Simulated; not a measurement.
Reactions of C₂H₈ClNOSi, SMILES `CO[Si](C)(N)Cl`.

Isolated molecules relaxed with PBE0-D4/def2-TZVP; ΔE leaves out vibrations. CCSD(T)/CBS adds triple-zeta CCSD(T) − MP2 to the extrapolated MP2 energy (def2 sets, frozen cores). Functionals use def2-TZVPP. For Br, Ge outer-core shells are correlated without core-valence functions, which leaves a few kJ/mol of doubt a bond. Scalar relativity is left out up to krypton. One conformer a species, not always the lowest.

```json
{"reaction": "`CO[Si](C)(N)Cl` + `[CH3][GeH2][Br]` → `CO[SiH](N)Cl` + `[CH3][GeH]([CH3])[Br]`", "MP2/CBS(def2) (kJ/mol)": "13", "PBE-D4 (kJ/mol)": "18", "ωB97X-V (kJ/mol)": "18"}
{"reaction": "`CO[Si](C)(N)Cl` + `[CH2]1C[SiH2][AlH]1` → `CC1[CH2][AlH][SiH2]1` + `CO[SiH](N)Cl`", "MP2/CBS(def2) (kJ/mol)": "56", "PBE-D4 (kJ/mol)": "57", "ωB97X-V (kJ/mol)": "57"}
{"reaction": "`CO[Si](C)(N)Cl` + `[SiH3]O[SiH2]S` → `CS[SiH2]O[SiH3]` + `C[Si](N)(O)Cl`", "MP2/CBS(def2) (kJ/mol)": "-50", "PBE-D4 (kJ/mol)": "-45", "ωB97X-V (kJ/mol)": "-37"}
{"reaction": "`CO[Si](C)(N)Cl` + `[F][AlH][S][SiH3]` → `C[Si](N)(F)Cl` + `C[O][AlH][S][SiH3]`", "MP2/CBS(def2) (kJ/mol)": "15", "PBE-D4 (kJ/mol)": "11", "ωB97X-V (kJ/mol)": "11"}
{"reaction": "`CO[Si](C)(N)Cl` + `C=CC(=O)Cl` → `C=C[Si](N)(Cl)OC` + `CC(=O)Cl`", "MP2/CBS(def2) (kJ/mol)": "13", "PBE-D4 (kJ/mol)": "15", "ωB97X-V (kJ/mol)": "13"}
{"reaction": "`CO[Si](C)(N)Cl` + `[AlH2][NH][SiH2][SiH3]` → `CO[Si](N)([SiH3])Cl` + `C[SiH2][NH][AlH2]`", "MP2/CBS(def2) (kJ/mol)": "8", "PBE-D4 (kJ/mol)": "8", "ωB97X-V (kJ/mol)": "10"}
{"reaction": "`CO[Si](C)(N)Cl` + `C1O[SiH2]O1` → `CO[SiH](C)Cl` + `N[SiH]1OCO1`", "MP2/CBS(def2) (kJ/mol)": "-23", "PBE-D4 (kJ/mol)": "-26", "ωB97X-V (kJ/mol)": "-23"}
{"reaction": "`CO[Si](C)(N)Cl` + `N[SiH](F)CO` → `CO[Si](C)(O)Cl` + `NC[SiH](N)F`", "MP2/CBS(def2) (kJ/mol)": "-71", "PBE-D4 (kJ/mol)": "-66", "ωB97X-V (kJ/mol)": "-67"}
```

Q: Give the CCSD(T)/CBS values in the same order. (Best estimate.)

A: the program gave: 15, 56, -44, 13, 11, 9, -23, -69 kJ/mol.

Largest T1 diagnostic: 0.015, for `C=CC(=O)Cl`.

Wall times of runs on species here (7 to 15 atoms): PBE-D4/def2-TZVPP single point (24 runs), 1.2 to 7.5 s each on 2 to 4 threads, plus one NVIDIA H100 GPU for 4 of the runs; wB97X-V/def2-TZVPP single point (24 runs), 2.7 to 16 s each on 2 to 4 threads, plus one NVIDIA H100 GPU for 4 of the runs; PBE0-D4/def2-TZVP relaxation (24 runs), 10 s to 3.6 min each on 2 to 4 threads, plus one NVIDIA H100 GPU for 5 of the runs; PBE0-D4/def2-TZVP vibrational analysis (13 runs), 40 s to 3.4 min each on 2 to 4 threads. They ran on various AMD EPYC, Arm Neoverse and Intel Xeon processors (where recorded). Some hosts and some GPUs were shared with other jobs. The program was a development build.
